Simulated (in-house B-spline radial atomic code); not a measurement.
**Ionising Ra XI (Ra10+) with different functionals**

Computed with an all-electron radial atomic-structure program (B-spline basis): scalar-relativistic (spin-free X2C) Hamiltonian, Fermi nucleus of rms radius 5.7211 fm, spin-polarised at highest spin, spherical fractional occupations for the functionals, and exact exchange of hybrids averaged over the configuration. The ionisation energy is the difference of two self-consistent energies, [Xe] 4f14 5d10 → [Xe] 4f14 5d9, without Breit or QED terms; ε is the level of the shell that loses the electron (its least bound occupied spin orbital). There is no spin-orbit coupling in this Hamiltonian.

```json
{"method": "PBE0", "rung": "global hybrid", "ΔSCF (eV)": "208.56", "-ε(5d) (eV)": "200.59"}
{"method": "B3LYP", "rung": "global hybrid", "ΔSCF (eV)": "208.42", "-ε(5d) (eV)": "199.83"}
{"method": "TPSSh", "rung": "global hybrid", "ΔSCF (eV)": "?", "-ε(5d) (eV)": "?"}
{"method": "M06-2X", "rung": "global hybrid", "ΔSCF (eV)": "208.20", "-ε(5d) (eV)": "203.56"}
{"method": "BHandHLYP", "rung": "global hybrid", "ΔSCF (eV)": "208.52", "-ε(5d) (eV)": "203.58"}
{"method": "r2SCAN0", "rung": "global hybrid", "ΔSCF (eV)": "?", "-ε(5d) (eV)": "?"}
{"method": "B97-1", "rung": "global hybrid", "ΔSCF (eV)": "208.49", "-ε(5d) (eV)": "200.01"}
{"method": "HSE06", "rung": "range-separated hybrid", "ΔSCF (eV)": "208.50", "-ε(5d) (eV)": "200.12"}
{"method": "wB97X", "rung": "range-separated hybrid", "ΔSCF (eV)": "208.27", "-ε(5d) (eV)": "202.83"}
{"method": "CAM-B3LYP", "rung": "range-separated hybrid", "ΔSCF (eV)": "208.33", "-ε(5d) (eV)": "201.80"}
{"method": "LC-wPBE", "rung": "range-separated hybrid", "ΔSCF (eV)": "208.25", "-ε(5d) (eV)": "202.80"}
```

Question: What does r2SCAN0 give?

Answer: ΔSCF 209.09 eV, and -ε(5d) = 201.22 eV.

Question: What does TPSSh give?

Answer: ΔSCF 208.48 eV, and -ε(5d) = 198.72 eV.

Question: Among the functionals, which spreads more, the ΔSCF values or the orbital energies?

Answer: The orbital energies: ΔSCF values span about 0.89 eV and the orbital energies 4.86 eV; here energy differences depend much less on the functional than eigenvalues do.

Question: How do they compare with the NIST value?

Answer: NIST lists 205 eV ± 2.4 (tabulated theory, ground level to ground level). Errors run from +3.30 to +4.19 eV; all lie within about twice that uncertainty, so the table can't rank the methods.

Run times: 11 timed runs behind this needed 0.93 to 3.7 s of wall time each (median 1.2 s), on one thread (processor not recorded).
